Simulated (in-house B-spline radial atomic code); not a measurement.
# Binding energies in Ca+

NIST's tabulated ground configuration is [Ar] 4s1; each binding energy is the energy of the ion with one electron taken from that subshell, relaxed, less that of the parent. Computed with an all-electron radial atomic-structure program (B-spline basis): Dirac-Hartree-Fock, average of configuration, Fermi nucleus of rms radius 3.4776 fm. Energies include first-order Breit, QED and recoil terms.

| subshell | X-ray name | binding energy (eV) | -ε (eV) | relaxation (eV) |
| --- | --- | --- | --- | --- |
| 2p1/2 | L2 | 368.4 | 380.3 | 11.7 |
| 2p3/2 | L3 | 364.8 | 376.6 | 11.6 |
| 3p1/2 | M2 | 41.46 | 43.30 | 1.82 |
| 3p3/2 | M3 | 41.08 | 42.88 | 1.80 |
| 4s | N1 | 11.35 | 11.37 | 0.02 |

Relaxation = -ε minus the binding energy without Breit, QED and recoil terms.

(1) What does it cost to remove both a 3p3/2 and a 4s electron?

(2) What does it cost to remove both a 2p1/2 and a 3p3/2 electron?

(3) What does it cost to remove both a 2p1/2 and a 4s electron?

Results:

(1) 61.127 eV, which is 8.7 eV more than the two single binding energies together.

(2) 429.72 eV, which is 20.23 eV more than the two single binding energies together.

(3) 388.96 eV, which is 9.202 eV more than the two single binding energies together.

Run times: 18 timed runs behind this needed 0.54 to 1.1 s of wall time each (median 0.72 s), on one thread (processor not recorded).
